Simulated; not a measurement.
Reactions of C₂H₄FNOSi (`N[Si]1(F)C=CO1`).

Computed with an electronic-structure code on PBE0-D4/def2-TZVP structures; ΔE is electronic, products minus reactants. CBS: MP2 limit from def2 TZ/QZ plus the TZ coupled-cluster correction, frozen cores. This one scheme is used for every species, atoms too. DFT in def2-TZVPP. Open shells (•) are unrestricted, without spin–orbit coupling. Spin–orbit coupling would lower the free atoms: a little for C, F, O, Si. One conformer a species, not always the lowest.

| reaction | PBE0-D4 (kcal/mol) | MP2/CBS(def2) (kcal/mol) | HF/CBS(def2) (kcal/mol) |
| --- | --- | --- | --- |
| `N[Si]1(F)C=CO1` → `N#COC(F)[SiH3]` | 113.2 | 120.3 | 108.9 |
| `N[Si]1(F)C=CO1` → `C[SiH](F)N=C=O` | -14.4 | -12.6 | -20.1 |
| `N[Si]1(F)C=CO1` → `OC(F)=C=N[SiH3]` | 110.5 | 122.4 | 113.1 |
| `N[Si]1(F)C=CO1` → `O[SiH]1C=C(F)N1` | 42.1 | 47.3 | 48.2 |
| `N[Si]1(F)C=CO1` → `FC1N=C[SiH2]O1` | 60.3 | 68.3 | 60.2 |
| `N[Si]1(F)C=CO1` → `N#CC(O)(F)[SiH3]` | 98.5 | 102.7 | 95.8 |
| `N[Si]1(F)C=CO1` → `OC1(F)C=N[SiH2]1` | 96.1 | 105.3 | 101.2 |
| `N[Si]1(F)C=CO1` + H₂ → `F[SiH]1C=CO1` + NH₃ | 13.7 | 15.4 | 11.8 |
| `N[Si]1(F)C=CO1` → `FC1([SiH3])N=CO1` | 112.6 | 123.2 | 119.7 |
| `N[Si]1(F)C=CO1` → 2 C• + F• + 4 H• + N• + O• + Si• | 1022.7 | 1055.1 | 717.3 |

(1) Give the CCSD(T)/CBS values in the same order. (Estimate.)

Largest T1 diagnostic: 0.015, for `FC1([SiH3])N=CO1`.

## Answers

(1) The calculation gave: 115.3, -11.3, 116.8, 46.8, 63.6, 98.7, 100.5, 14.1, 118.2, 1022.3 kcal/mol.

Wall-clock times of runs on species here (2 to 10 atoms): PBE0-D4/def2-TZVPP single point (12 runs), 0.05 to 4.9 s each; PBE0-D4/def2-TZVP relaxation (12 runs), 0.15 to 67 s each; PBE0-D4/def2-TZVP vibrational analysis (6 runs), 0.15 s to 3.1 min each; CCSD(T)/def2-TZVPP single point (12 runs), 0.1 s to 4.3 min each. They ran on 2 to 4 threads of various AMD EPYC, Arm Neoverse and Intel Xeon processors (where recorded). Some hosts were shared with other jobs. The program was a development build.
